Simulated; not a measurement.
Calculated with an electronic-structure code (gas phase, PBE0-D4/def2-TZVP geometries, no zero-point term in ΔE). CBS: MP2 limit from def2 TZ/QZ plus the TZ coupled-cluster correction, frozen cores. This one scheme is used for every species. Functionals use def2-TZVPP. Elements past krypton have def2 core potentials. For In outer-core shells are correlated without core-valence functions, which leaves a few kJ/mol of doubt a bond. Each species was taken in one conformer, which may not be the lowest.

Reaction (ligand exchange at the In–N bond): `[CH3][In]([CH3])[NH2]` + H–F → `[CH3][In]([CH3])[F]` + NH₃

| level | ΔE (kcal/mol) |
| --- | --- |
| r2SCAN | -19.9 |
| PBE0 | -18.1 |

Question: What does CCSD(T)/CBS give? (Best estimate.)

Answer: the program gave: -16.0 kcal/mol. The listed levels differ from it by -3.9, -2.1 kcal/mol.

Largest T1 diagnostic among the species: 0.014.

In def2-TZVPP, CCSD(T) changes the Hartree–Fock value by +4.5 kcal/mol (the triples alone add +0.4 kcal/mol) and MP2 changes it by +5.4 kcal/mol. The D4 term adds +1.2 kcal/mol with B3LYP and +0.7 kcal/mol with PBE0; it sums over pairs of atoms, weighted by their polarisabilities, and B3LYP, whose exchange is more repulsive, gets the larger term.

B3LYP here is the variant with VWN-RPA as its local correlation; programs differ in this.

CCSD(T)/CBS has its own doubt, a few kJ/mol and more with outer-core shells, so smaller differences from it don't rank the levels.

Wall times of runs on species here (2 to 12 atoms): PBE0-D4/def2-TZVPP single point (4 runs), 0.15 to 2.7 s each; PBE0-D4/def2-TZVP relaxation (4 runs), 0.76 to 67 s each; PBE0-D4/def2-TZVP vibrational analysis (4 runs), 1.2 s to 2.6 min each; CCSD(T)/def2-TZVPP single point (4 runs), 0.25 s to 3.7 min each. They ran on 2 to 4 threads of AMD EPYC 7R13 or Arm Neoverse V2 (where recorded). Some hosts were shared with other jobs. The program was a development build.
